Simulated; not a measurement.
Ne4+, 6 electrons, occupied as [He] 2s2 2p2.

Method: non-relativistic Kohn-Sham, PBE, spin-unpolarised, spherical densities, point nucleus; computed with a radial shooting solver on a logarithmic mesh with Libxc functionals.

Energy parts (hartree):
part                      energy
total                 -120.49371
kinetic                120.32872
electron-nucleus      -266.96975
Hartree                 35.60104
exchange-correlation    -9.45371

Orbitals (lengths in bohr, moments of r in powers of bohr; <r^-3> diverges for s and p1/2; r(max) is where P^2 peaks; r(90%) holds 90 % of the orbital's charge):
orbital,occ.,eigenvalue (hartree),r(max),<r^-3>,<r>,r(90%)
1s,2,-34.95893,0.1028,-,0.1578,0.282
2s,2,-4.80619,0.6313,-,0.7650,1.19
2p,2,-4.01176,0.5390,18.45,0.7077,1.16

The highest occupied level is 2p at -109.17 eV. The electron density at the nucleus is 635.6 e/bohr^3. Summed over all electrons, <r^2> = 2.683 bohr^2, which gives a Langevin (diamagnetic) susceptibility term of -2.13 x 10^-6 cm^3/mol. For comparison, the ionisation energy in NIST's Atomic Spectra Database is 126.25 eV (measured). In exact Kohn-Sham theory the highest level is minus the ionisation energy, but local and semilocal functionals leave it too shallow, through self-interaction and a potential that decays too fast; potentials with the right tail come closer.

Beside tabulated values, note that spin-unpolarised runs miss the spin-polarisation part of the exchange energy of open shells.

Run time: the calculation behind this took 0.06 s (wall time) on one thread (processor not recorded).
